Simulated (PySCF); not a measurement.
Al(Cl)(OH)2(NH3) (AlClH5NO2), SMILES N.[Cl][Al]([OH])[OH] (of its parts, which are bonded in the computed structure), neutral, multiplicity 1.

The structure is a stationary point at PBE-D3(BJ)/def2-SVP. The structure was generated by enumeration; whether it is a known compound was not checked. Other conformers were not sampled.

The numbers are results of PBE-D3(BJ)/def2-SVP (PySCF 2.14.0), not measurements.

Frequencies are harmonic and unscaled.

List the normal modes with their intensities. (The exact figures need the calculation; the answer reports its results.)


```json
[
 {"mode": "1", "ν (cm⁻¹)": "17", "IR (km/mol)": "9.0", "moving atoms (share of kinetic energy)": "H 64 %, O 24 %, N 9 %"},
 {"mode": "2", "ν (cm⁻¹)": "111", "IR (km/mol)": "3.9", "moving atoms (share of kinetic energy)": "N 36 %, H 25 %, Cl 21 %, O 12 %"},
 {"mode": "3", "ν (cm⁻¹)": "162", "IR (km/mol)": "4.1", "moving atoms (share of kinetic energy)": "H 97 %"},
 {"mode": "4", "ν (cm⁻¹)": "164", "IR (km/mol)": "20.5", "moving atoms (share of kinetic energy)": "H 48 %, O 22 %, Al 14 %, N 12 %"},
 {"mode": "5", "ν (cm⁻¹)": "199", "IR (km/mol)": "102.1", "moving atoms (share of kinetic energy)": "H 62 %, O 17 %, Cl 10 %"},
 {"mode": "6", "ν (cm⁻¹)": "205", "IR (km/mol)": "47.7", "moving atoms (share of kinetic energy)": "O 55 %, H 18 %, Cl 17 %, Al 9 %"},
 {"mode": "7", "ν (cm⁻¹)": "242", "IR (km/mol)": "109.5", "moving atoms (share of kinetic energy)": "O 66 %, H 16 %, Cl 11 %"},
 {"mode": "8", "ν (cm⁻¹)": "265", "IR (km/mol)": "31.0", "moving atoms (share of kinetic energy)": "H 41 %, O 24 %, Al 18 %, N 14 %"},
 {"mode": "9", "ν (cm⁻¹)": "438", "IR (km/mol)": "26.7", "moving atoms (share of kinetic energy)": "Cl 41 %, Al 23 %, O 17 %, N 10 %, H 9 %"},
 {"mode": "10", "ν (cm⁻¹)": "493", "IR (km/mol)": "19.2", "moving atoms (share of kinetic energy)": "Al 40 %, N 37 %, H 18 %"},
 {"mode": "11", "ν (cm⁻¹)": "588", "IR (km/mol)": "179.6", "moving atoms (share of kinetic energy)": "H 83 %, O 16 %"},
 {"mode": "12", "ν (cm⁻¹)": "612", "IR (km/mol)": "10.4", "moving atoms (share of kinetic energy)": "H 64 %, O 25 %, N 10 %"},
 {"mode": "13", "ν (cm⁻¹)": "632", "IR (km/mol)": "31.3", "moving atoms (share of kinetic energy)": "H 73 %, N 20 %"},
 {"mode": "14", "ν (cm⁻¹)": "656", "IR (km/mol)": "227.3", "moving atoms (share of kinetic energy)": "H 69 %, Al 16 %, O 10 %"},
 {"mode": "15", "ν (cm⁻¹)": "753", "IR (km/mol)": "94.7", "moving atoms (share of kinetic energy)": "O 47 %, Al 34 %, H 18 %"},
 {"mode": "16", "ν (cm⁻¹)": "874", "IR (km/mol)": "125.0", "moving atoms (share of kinetic energy)": "Al 50 %, O 41 %, H 8 %"},
 {"mode": "17", "ν (cm⁻¹)": "1141", "IR (km/mol)": "237.5", "moving atoms (share of kinetic energy)": "H 81 %, N 19 %"},
 {"mode": "18", "ν (cm⁻¹)": "1563", "IR (km/mol)": "23.3", "moving atoms (share of kinetic energy)": "H 95 %"},
 {"mode": "19", "ν (cm⁻¹)": "1563", "IR (km/mol)": "21.2", "moving atoms (share of kinetic energy)": "H 95 %"},
 {"mode": "20", "ν (cm⁻¹)": "3381", "IR (km/mol)": "15.4", "moving atoms (share of kinetic energy)": "H 98 %"},
 {"mode": "21", "ν (cm⁻¹)": "3510", "IR (km/mol)": "62.8", "moving atoms (share of kinetic energy)": "H 92 %, N 8 %"},
 {"mode": "22", "ν (cm⁻¹)": "3516", "IR (km/mol)": "56.5", "moving atoms (share of kinetic energy)": "H 92 %, N 8 %"},
 {"mode": "23", "ν (cm⁻¹)": "3827", "IR (km/mol)": "50.2", "moving atoms (share of kinetic energy)": "H 94 %"},
 {"mode": "24", "ν (cm⁻¹)": "3828", "IR (km/mol)": "51.6", "moving atoms (share of kinetic energy)": "H 94 %"}
]
```
